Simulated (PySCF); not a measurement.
Isomers of C5H9NO2, one conformer each; single-point electronic energies without zero-point terms and without any empirical dispersion term.

Computed with PySCF at wB97X-D/def2-SVPD, non-relativistic, each on one gas-phase PBE0-D3(BJ)/def2-SVP geometry that isn't relaxed in the solvent. The solvent is an IEF-PCM continuum (van der Waals radii × 1.2). Specific hydrogen bonds and non-electrostatic terms are outside this model.

```
               isomer  relative energy, gas (kcal/mol)  dipole (D)
        `O=CN1CCOCC1`                              0.0        3.08
`O=[N+]([O-])C1CCCC1`                             52.4        4.00
```

Problem. How do the relative energies look in chloroform (ε = 4.711)?

Solution. 
```tsv
isomer	relative energy, solvent (kcal/mol)	E(solvent) − E(gas) (kcal/mol)	dipole in solvent (D)
`O=CN1CCOCC1`	0.0	-6.6	3.81
`O=[N+]([O-])C1CCCC1`	54.7	-4.3	4.75
```

The order is unchanged. Conformers: `[O:1]=[CH:2][N:3]1[CH2:4][CH2:5][O:6][CH2:7][CH2:8]1` with O1–C2–N3–C4 1°, C2–N3–C4–C5 127°, N3–C4–C5–O6 53°, C4–C5–O6–C7 -60°, C5–O6–C7–C8 60°; `[O:1]=[N+:2]([O-:3])[CH:4]1[CH2:5][CH2:6][CH2:7][CH2:8]1` with O1–N2–C4–C5 73°, N2–C4–C5–C6 -94°, C4–C5–C6–C7 -39°, C5–C6–C7–C8 39°, C6–C7–C8–C4 -23°. `O=CN1CCOCC1` gains most from the continuum, while `O=[N+]([O-])C1CCCC1` has the largest gas-phase dipole. The gains span 2.3 kcal/mol, the gas-phase energies 52.4 kcal/mol.

Time and hardware: 4 timed runs behind this (TDDFT wB97X-D/def2-SVPD; inputs of 17 atoms) took 39 to 63 s of wall time each, on one thread of AMD EPYC 7B13 or Arm Neoverse V1. The hosts were shared, so the times are rough.
